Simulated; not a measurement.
Two members of one family (Series (Me2AlX)2), computed with an electronic-structure code in the gas phase. The two geometries come from different levels. Binding counts from free atoms in the multiplicity of their measured ground term, without zero-point energy. A dash marks a value that wasn't run or was left out as unsound. The structures are stationary points that may keep the symmetry of their start.

First: (Me2Al-mu-Cl)2 (singlet, charge 0, r2SCAN-D4/def2-SVP geometry).

```xyz
20

Al    0.195   -0.128    1.640
C     1.814   -1.033    2.225
C    -1.216    0.640    2.734
Cl   -0.806   -1.438   -0.017
Al   -0.199    0.131   -1.639
C    -1.813    1.036   -2.237
C     1.218   -0.645   -2.722
Cl    0.792    1.446    0.019
H     2.441   -0.374    2.850
H     2.435   -1.368    1.378
H     1.582   -1.924    2.833
H    -0.826    1.428    3.401
H    -2.017    1.092    2.126
H    -1.687   -0.122    3.380
H    -2.433    0.379   -2.872
H    -1.575    1.929   -2.841
H    -2.443    1.368   -1.396
H     0.833   -1.447   -3.374
H     1.681    0.110   -3.382
H     2.022   -1.080   -2.108
```

```json
{"level": "PBE-D4/def2-SVP", "HOMO (eV)": "-6.36", "LUMO (eV)": "-0.37", "gap (eV)": "5.99", "vertical IE (eV)": "–", "vertical triplet (eV)": "–", "binding per atom (eV)": "3.85"}
{"level": "PBE-D4/def2-TZVP", "HOMO (eV)": "-6.43", "LUMO (eV)": "-0.54", "gap (eV)": "5.89", "vertical IE (eV)": "8.66", "vertical triplet (eV)": "5.76", "binding per atom (eV)": "3.82"}
{"level": "r2SCAN-D4/def2-TZVP", "HOMO (eV)": "-6.72", "LUMO (eV)": "-0.12", "gap (eV)": "6.59", "vertical IE (eV)": "–", "vertical triplet (eV)": "6.18", "binding per atom (eV)": "3.81"}
{"level": "PBE0-D4/def2-SVP", "HOMO (eV)": "-7.69", "LUMO (eV)": "0.41", "gap (eV)": "8.10", "vertical IE (eV)": "–", "vertical triplet (eV)": "–", "binding per atom (eV)": "3.82"}
{"level": "PBE0-D4/def2-TZVP", "HOMO (eV)": "-7.71", "LUMO (eV)": "0.27", "gap (eV)": "7.98", "vertical IE (eV)": "9.24", "vertical triplet (eV)": "–", "binding per atom (eV)": "3.79"}
```

Second: (Me2Al-mu-NCS)2 (singlet, charge 0, PBE-D4/def2-SVP geometry).

```
atom   x (Å)   y (Å)   z (Å)
 Al1  -0.665   0.846   1.021
  C2  -2.190   1.928   0.429
  C3   0.080   0.750   2.832
  N4  -0.842  -1.009   0.284
  C5  -1.610  -1.933   0.544
  S6  -2.593  -3.117   0.878
 Al7   0.667  -0.841  -1.023
  C8   2.183  -1.916  -0.396
  C9  -0.057  -0.774  -2.845
 N10   0.830   1.021  -0.301
 C11   1.586   1.950  -0.576
 S12   2.554   3.143  -0.926
 H13  -3.114   1.665   0.988
 H14  -2.006   3.010   0.599
 H15  -2.406   1.791  -0.651
 H16   0.429   1.748   3.178
 H17  -0.679   0.402   3.565
 H18   0.943   0.056   2.893
 H19   3.115  -1.658  -0.944
 H20   2.380  -1.768   0.687
 H21   2.004  -3.002  -0.556
 H22  -0.394  -1.777  -3.185
 H23  -0.925  -0.087  -2.925
 H24   0.710  -0.428  -3.570
```

Question: Estimate how these quantities change from the first to the second (second minus first).

Answer: 
```csv
level,Δ HOMO (eV),Δ LUMO (eV),Δ gap (eV),Δ vertical IE (eV),Δ vertical triplet (eV),Δ binding per atom (eV)
PBE-D4/def2-SVP,0.26,-2.00,-2.27,–,–,0.46
PBE-D4/def2-TZVP,0.22,-2.02,-2.24,-0.50,-2.01,0.45
r2SCAN-D4/def2-TZVP,0.24,-2.30,-2.55,–,-2.22,0.37
PBE0-D4/def2-SVP,0.35,-2.02,-2.37,–,–,0.38
PBE0-D4/def2-TZVP,0.31,-2.02,-2.33,-0.51,–,0.38
```

Wall-clock times: PBE0-D4/def2-SVP single point (2 runs, 20 to 24 atoms), 1.7 to 4.3 s each; PBE-D4/def2-SVP single point (2 runs, 20 to 24 atoms), 1.6 to 5.5 s each; PBE-D4/def2-TZVP single point (6 runs, 20 to 24 atoms), 1.6 to 11 s each; r2SCAN-D4/def2-TZVP single point (4 runs, 20 to 24 atoms), 2 to 16 s each; PBE0-D4/def2-TZVP single point (6 runs, 20 to 24 atoms), 2.2 to 11 s each; r2SCAN-D4/def2-SVP relaxation (20 atoms), 11 s; PBE-D4/def2-SVP relaxation (24 atoms), 18 s. They ran on one NVIDIA H100 GPU, with 2 threads of AMD EPYC 7R13. Launch command of the longest: `dft run in.yaml --threads 2 --pin off --events-out ev --progress --plain --max-ram 32768MiB --backend cuda --devices 0, --max-vram 18GiB`. Each time covers all that its run computed. The hosts and some GPUs were shared, so the times are rough. The program was a development build.
